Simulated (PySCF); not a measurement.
Ranking problems on computed properties.

Each SMILES stands for a single optimised conformer of the isolated species, non-relativistic unless stated. Electronic properties by PySCF.

Dipoles, sizes and rotational constants follow the conformer. The torsions of the flexible species, by atom-mapped SMILES:
- `[CH2:1]=[C:2]([CH3:3])[SiH2:4][C:5]#[N:6]`: C1–C2–Si4–C5 128°
- `[O:1]=[C:2]([Cl:3])[c:4]1[cH:5][cH:6][cH:7][c:8]([Cl:9])[cH:10]1`: O1–C2–C4–C5 0°
- `[NH2:1][CH2:2][c:3]1[cH:4][n:5][s:6][cH:7]1`: N1–C2–C3–C4 -46°, H–N1–C2–C3 179°, H–N1–C2–C3 -62°
- `[N:1]#[C:2][CH2:3][CH2:4][CH:5]([Cl:6])[Cl:7]`: C2–C3–C4–C5 -63°, C3–C4–C5–Cl6 -64°
- `[H]/[N:8]=[CH:7]/[CH2:6][CH2:5][O:4][SiH2:3][C:2]#[N:1]`: C2–Si3–O4–C5 58°, Si3–O4–C5–C6 178°, O4–C5–C6–C7 -64°, C5–C6–C7–N8 -123°
- `[CH:1]#[C:2]/[CH:3]=[N:4]\[SiH2:5][CH3:6]`: C3–N4–Si5–C6 118°
- `[CH3:1][c:2]1[cH:3][n:4]([SiH2:5][OH:6])[cH:7][n:8]1`: C3–N4–Si5–O6 169°, H–O6–Si5–N4 -55°
- `[CH3:1][CH2:2][NH:3][Si@H:4]([NH2:5])[F:6]`: C1–C2–N3–Si4 -150°, C2–N3–Si4–N5 168°, H–N5–Si4–N3 176°, H–N5–Si4–N3 -45°
- `[CH3:1][O:2][SiH2:3][PH2:4]`: C1–O2–Si3–P4 44°, H–P4–Si3–O2 180°, H–P4–Si3–O2 87°
- `[CH3:1][CH2:2][C@H:3]1[CH2:4][SiH2:5]1`: C1–C2–C3–C4 77°
- `[CH2:1]=[CH:2][CH2:3][CH:4]([F:5])[F:6]`: C1–C2–C3–C4 -121°, C2–C3–C4–F5 -67°
- `[CH3:1][CH2:2][Si@@H:3]([CH2:4][F:5])[S:6][SiH3:7]`: C1–C2–Si3–C4 -179°, C2–Si3–C4–F5 -175°, C2–Si3–S6–Si7 -165°
- `[CH3:1][PH2+:2][CH2:3][C:4]#[N:5]`: C1–P2–C3–C4 -57°

Problem. Rank by smallest rotational constant, highest first (GFN2-xTB).
A. `N#CCCC(Cl)Cl`
B. `NCc1cnsc1`
C. `[H]/N=C/CCO[SiH2]C#N`
D. `O=C(Cl)c1cccc(Cl)c1`
E. `C=C([SiH2]C#N)C`

Solution. E (1.501 GHz), B (1.235 GHz), A (0.893 GHz), C (0.598 GHz), D (0.451 GHz).

Problem. Rank by dipole moment, highest first (PBE0/def2-SVPD at GFN2-xTB geometries).
A. `CC1=CN([SiH2]O)C=N1`
B. `N#CCCC(Cl)Cl`
C. `CO[SiH2]P`
D. `C=C(C)[SiH2]C#N`
E. `CC[C@@H]1[SiH2]C1`
F. `CCN[Si@H](N)F`
G. `C#C/C=N\[SiH2]C`
H. `C=C([SiH3])C`

Solution. D (3.92 D), B (3.28 D), A (2.74 D), F (1.75 D), G (1.58 D), H (0.57 D), C (0.39 D), E (0.14 D).

Problem. By how much do the two ends of that ranking differ?

Solution. By 3.78 D, between `C=C(C)[SiH2]C#N` and `CC[C@H]1C[SiH2]1`.

Problem. Rank by static isotropic polarisability, highest first (PBE0/def2-SVPD at GFN2-xTB geometries).
A. `C=C(C)[SiH3]`
B. `C=CCC(F)F`
C. `O=C(Cl)c1cccc(Cl)c1`
D. `CO[SiH2]P`

Solution. C (112.5 au), D (70.4 au), A (65.5 au), B (51.6 au).

Problem. By how much do the two ends of that ranking differ?

Solution. By 60.9 au, between `O=C(Cl)c1cccc(Cl)c1` and `C=CCC(F)F`.

Problem. Rank by HOMO–LUMO gap, lowest first (PBE0/def2-SVPD at GFN2-xTB geometries).
A. `CC[C@H]1C[SiH2]1`
B. `C1N[C@@H]([SiH2]1)C#C`
C. `C(CC(Cl)Cl)C#N`
D. `Cc1cn([SiH2]O)cn1`
E. `C=C(C)[SiH2]C#N`
F. `CC[Si@@H](CF)S[SiH3]`
G. `C=CCC(F)F`
H. `C#C/C=N\[SiH2]C`

Solution. H (5.46 eV), D (6.25 eV), B (6.50 eV), A (6.90 eV), F (7.12 eV), E (7.29 eV), G (7.86 eV), C (8.56 eV).

Problem. By how much do the two ends of that ranking differ?

Solution. By 3.10 eV, between `N#CCCC(Cl)Cl` and `C#C/C=N\[SiH2]C`.

Problem. Rank by electronic spatial extent ⟨r²⟩ about the centre of nuclear charge, lowest first (PBE0/def2-SVPD at GFN2-xTB geometries).
A. `NCc1cnsc1`
B. `C=C(C)[SiH3]`
C. `C[PH2+]CC#N`
D. `CC[C@H]1C[SiH2]1`
E. `O=C(Cl)C1=CC=CC(Cl)=C1`

Solution. B (464 bohr²), C (586 bohr²), D (688 bohr²), A (940 bohr²), E (2193 bohr²).

Problem. Rank by lowest triplet excitation (Tamm–Dancoff), lowest first (TDA PBE0/def2-SVPD at GFN2-xTB geometries).
A. `C=C(C)[SiH2]C#N`
B. `C[PH2+]CC#N`
C. `CC[C@H]1C[SiH2]1`
D. `CO[SiH2]P`
E. `Cc1cn([SiH2]O)cn1`
F. `C(Cl)(CCC#N)Cl`

Solution. A (4.22 eV), E (4.33 eV), C (4.67 eV), D (5.46 eV), B (6.16 eV), F (6.29 eV).

Run times: 15 timed runs behind this (inputs of 11 to 18 atoms) needed 10 s to 3.1 min of wall time each (median 46 s), on one thread of various AMD EPYC, Arm Neoverse and Intel Xeon processors (where recorded). Some hosts were shared with other jobs, which can slow a run.
